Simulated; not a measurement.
Consider the substitution at a C–C bond: `CC(C)CCCl` + `CN[Si](O)(F)Cl` → `CN[Si](F)(Cl)OC` + `CCCCCl`.

Computed with an electronic-structure code on PBE0-D4/def2-TZVP structures; ΔE is electronic, products minus reactants. CCSD(T)/CBS is the MP2 limit (def2-TZVPP, def2-QZVPP) plus CCSD(T) − MP2 in def2-TZVPP, frozen cores. DFT in def2-TZVPP. One conformer a species, not always the lowest.

Question: Is it downhill or uphill in electronic energy at CCSD(T)/CBS, and by how much? (Estimate.)

Answer: Computed: Uphill: ΔE = +61.4 kJ/mol.

Question: What do these levels give: PBE-D4, ωB97X-V, ωB97M-V, MP2/def2-TZVPP, SCS-MP2/def2-TZVPP, HF/CBS(def2)? (Best estimate.)

Answer: the program gave: PBE-D4 55.1, ωB97X-V 53.7, ωB97M-V 57.4, MP2/def2-TZVPP 66.8, SCS-MP2/def2-TZVPP 59.1, HF/CBS(def2) 40.5 kJ/mol.

Largest T1 diagnostic among the species: 0.010.

In def2-TZVPP, CCSD(T) changes the Hartree–Fock value by +18.9 kJ/mol (the triples alone add +1.9 kJ/mol) and MP2 changes it by +25.8 kJ/mol. The D4 term adds +3.7 kJ/mol with B3LYP and +1.9 kJ/mol with PBE0; it sums over pairs of atoms, weighted by their polarisabilities, and B3LYP, whose exchange is more repulsive, gets the larger term.

B3LYP here is the variant with VWN-RPA as its local correlation; programs differ in this.

Wall times of runs on species here (11 to 17 atoms): PBE0-D4/def2-TZVPP single point (4 runs), 1.9 to 16 s each on 2 to 4 threads, plus one NVIDIA H100 GPU for 2 of the runs; PBE0-D4/def2-TZVP vibrational analysis, 2 min on 4 threads. They ran on various AMD EPYC, Arm Neoverse and Intel Xeon processors. The hosts and some GPUs were shared, and the program was a development build.
